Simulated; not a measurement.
Problem. All-electron atom: Lr72+ in [Ar] 3d10 4s2 4p1. Calculated with a radial shooting solver on a logarithmic mesh with Libxc functionals: Dirac Kohn-Sham, LB94 model potential, spin-unpolarised, spherical densities, finite nucleus; open shells fill j = l - 1/2 first; Fermi nuclear charge, rms radius 5.95 fm (estimated from 0.836 A^(1/3) + 0.57 fm). Some entries of the table are withheld. Estimate them.

orbital,occ.,eigenvalue (hartree),r(max) (bohr),<1/r> (bohr^-1)
1s1/2,2,-5832.905,0.006489,152.8
2s1/2,2,-1285.515,(1),39.87
2p1/2,2,-1254.244,0.02760,40.08
2p3/2,4,-1000.265,0.03809,26.12
3s1/2,2,-460.7612,0.1140,14.51
3p1/2,2,(2),(3),14.48
3p3/2,4,(4),(5),10.76
3d3/2,4,-361.8016,0.09425,10.64
3d5/2,6,-349.8278,0.09935,9.994
4s1/2,2,-229.1202,0.2394,6.993
4p1/2,1,-222.7386,0.2327,6.940
4p3/2,0,-200.2961,0.2629,5.605

Solution. 
(1) 2s1/2 r(max) (bohr): 0.04036
(2) 3p1/2 eigenvalue (hartree): -446.3536
(3) 3p1/2 r(max) (bohr): 0.1044
(4) 3p3/2 eigenvalue (hartree): -383.8257
(5) 3p3/2 r(max) (bohr): 0.1243

Timing: the run behind this took 0.11 s of wall time on one thread (processor not recorded).
